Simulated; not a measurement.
An input meant for AsH2(OEt) (C2H7AsO) (charge 0, singlet).

```yaml
crystal:
  periodic: [false, false, false]
  atoms:
    - {symbol: As, position_ang: [1.482913, 1.800577, 0.450063]}
    - {symbol: H, position_ang: [2.360244, 2.072702, -0.766703]}
    - {symbol: H, position_ang: [0.507829, 2.915624, 0.024600]}
    - {symbol: O, position_ang: [0.640788, 0.408575, -0.355212]}
    - {symbol: C, position_ang: [-0.349197, -0.238219, 0.428800]}
    - {symbol: C, position_ang: [-0.785156, -1.485371, -0.308705]}
    - {symbol: H, position_ang: [0.043447, -0.502396, 1.433567]}
    - {symbol: H, position_ang: [-1.220090, 0.432353, 0.591565]}
    - {symbol: H, position_ang: [-1.568588, -2.016752, 0.253739]}
    - {symbol: H, position_ang: [-1.181902, -1.223048, -1.301279]}
    - {symbol: H, position_ang: [0.069722, -2.164025, -0.450416]}
basis:
  gaussian: {orbitals: cc-pVDZ}
hamiltonian: {xc: {name: r2SCAN50}}
accuracy: high
smearing: {width: 0.1}
```

```sh
$ dft run in.yaml --threads 4 --pin off --events-out ev --progress --plain --max-ram 3916MiB
```

(1) Predict how the program answers.

Answers

(1) The program refused the input. The input holds a key that doesn't belong there.
```
Error: YAML parse error: error: line 19 column 1: unknown field `smearing`, expected one of crystal, accuracy, basis, kpoints, hamiltonian, magnetization, projection, total_charge, correlation, batch, efield, external_charges, scf, relax, neb, saddle, md, ramp, phonons, dielectric, real_time, elastic, magnetic_configurations, gw, evaluate, workflow, output, checkpoint, execution
17 | hamiltonian: {xc: {name: r2SCAN50}}
18 | accuracy: high
19 | smearing: {width: 0.1}
```

Run time: the run behind this (11 atoms in its input) lasted 0.05 s of wall time on 4 threads of Arm Neoverse V1. The host was shared with other jobs. The program was a development build.
